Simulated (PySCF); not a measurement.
Species: Mo(IH)(CO)5, C8H4MoN2O5 (singlet state).
SMILES: `[O+]#[C-]->[Mo](<-[C-]#[O+])(<-[C-]#[O+])(<-[C-]#[O+])(<-[C-]#[O+])<-[c-]1[nH]cc[nH+]1`

The calculation used TDDFT CAM-B3LYP/def2-SVPD, vertical, gas phase, core orbitals frozen in the response, def2 core potentials past Kr in PySCF. Isolated species at its PBE0-D3(BJ)/def2-SVP geometry, gas phase. Spin–orbit coupling is left out.

```tsv
state	E (eV)	ν̃ (cm⁻¹)	f	|μ| (D)	symmetry	main configurations (H = HOMO, L = LUMO)
S1	3.49	28170	0.010	0.87	B	H→L (79%), H-2→L+1 (15%)
S2	3.51	28320	0.0001	0.08	–	H-1→L+1 (49%), H→L+2 (42%)
S3	3.53	28510	0.0028	0.46	A	H→L+1 (30%), H-2→L (28%), H-1→L+2 (26%)
S4	3.56	28680	0.0090	0.82	B	H-1→L (76%), H-2→L+2 (18%)
S5	3.71	29950	0.0017	0.35	–	H-2→L (67%), H→L+1 (18%), H-1→L+2 (9%)
S6	3.78	30520	0.0016	0.33	–	H-1→L+1 (49%), H→L+2 (36%), H→L+1 (12%)
S7	3.89	31340	0.021	1.19	A	H-1→L+2 (62%), H→L+1 (30%)
S8	4.12	33210	0.0027	0.42	B	H→L+3 (51%), H-2→L+2 (26%)
S9	4.15	33470	0.0050	0.56	B	H-1→L+3 (46%), H-2→L+1 (29%)
S10	4.37	35270	0.0000	0.00	–	H-2→L+3 (85%), H-2→L+4 (10%)
```

Triplets, Tamm–Dancoff:

| state | E (eV) | λ (nm) | main configurations (H = HOMO, L = LUMO) |
| --- | --- | --- | --- |
| T1 | 3.11 | 398.1 | H→L (80%) |
| T2 | 3.16 | 392.7 | H-1→L (79%) |
| T3 | 3.38 | 367.2 | H→L+1 (47%), H-1→L+2 (24%), H-2→L (17%) |
| T4 | 3.43 | 361.3 | H→L+2 (53%), H-1→L+1 (41%) |

The lowest singlet comes at 355 nm (337 kJ/mol) in the ultraviolet; it is weak; its leading configuration is HOMO→LUMO (79%). The most intense listed level is S7 at 3.89 eV (319 nm, f = 0.021), 0.39 eV above S1. For S1 the Löwdin share of molybdenum is 49% in HOMO and at most 10% in LUMO; for S7 the Löwdin share of molybdenum is 54% in HOMO-1 and at most 12% in LUMO+2. Orbital energies (eV): HOMO-3 -9.43, HOMO-2 -7.51, HOMO-1 -7.20, HOMO -7.05, LUMO -0.33, LUMO+1 -0.03, LUMO+2 0.02. Of the 10 states listed, 2 reach f = 0.01 and 2 stay under 0.0005. No computed singlet lies in the visible range (380 to 750 nm); the lowest, at 355 nm, stands 0.23 eV above its violet end (3.26 eV); a Tamm–Dancoff triplet lies at 398 nm, without intensity as long as spin–orbit coupling is left out. Symmetry labels in C2 follow from the direction of the transition dipole and are given only for states with f of 0.002 or more. The window holds the lowest 10 singlets.

Run time: the TDDFT CAM-B3LYP/def2-SVPD run behind this (20 atoms in its input) took 3.8 min of wall time on 2 threads of Intel Xeon Platinum 8259CL, with a peak memory of 3.7 GiB. The host was shared, so the time is rough.
